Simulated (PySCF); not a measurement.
Al(OH)(OMe)(NH2) (CH6AlNO2), SMILES C[O][Al]([NH2])[OH]. Heavy atoms are numbered as in [Al:1]([OH:2])([O:4][CH3:5])[NH2:9]. Hydrogens are named by the atom that carries them.

Geometry optimised at r2SCAN-D4/def2-SVP. The values are those of a single conformer.

Computed with PBE0/def2-TZVP (PySCF).

ESP charges are fitted to the potential on shells at 1.4 to 2.0 van der Waals radii. Atomic charges (e), one atom of each kind:

```json
[
 {"atom": "Al1", "IAO": "1.33", "ESP fit": "1.27", "Mulliken": "(withheld)", "meta-Löwdin": "1.19", "Löwdin": "-0.14"},
 {"atom": "O2 (OH)", "IAO": "-0.85", "ESP fit": "-0.81", "Mulliken": "(withheld)", "meta-Löwdin": "-0.79", "Löwdin": "-0.13"},
 {"atom": "H on O2", "IAO": "0.37", "ESP fit": "0.39", "Mulliken": "(withheld)", "meta-Löwdin": "0.35", "Löwdin": "0.18"},
 {"atom": "O4", "IAO": "-0.68", "ESP fit": "-0.61", "Mulliken": "(withheld)", "meta-Löwdin": "-0.65", "Löwdin": "0.08"},
 {"atom": "C5 (CH3)", "IAO": "-0.18", "ESP fit": "0.01", "Mulliken": "-0.20", "meta-Löwdin": "-0.10", "Löwdin": "-0.38"},
 {"atom": "H on C5", "IAO": "0.11", "ESP fit": "0.05", "Mulliken": "0.10", "meta-Löwdin": "0.09", "Löwdin": "0.10"},
 {"atom": "N9 (NH2)", "IAO": "-0.92", "ESP fit": "-1.28", "Mulliken": "-0.67", "meta-Löwdin": "-0.78", "Löwdin": "-0.26"},
 {"atom": "H on N9", "IAO": "0.28", "ESP fit": "0.43", "Mulliken": "0.24", "meta-Löwdin": "0.24", "Löwdin": "0.17"}
]
```

Fill in the missing entries. (The exact figures need the calculation; the answer reports its results.)


- Al1, Mulliken: 0.65
- O2 (OH), Mulliken: -0.57
- H on O2, Mulliken: 0.32
- O4, Mulliken: -0.34
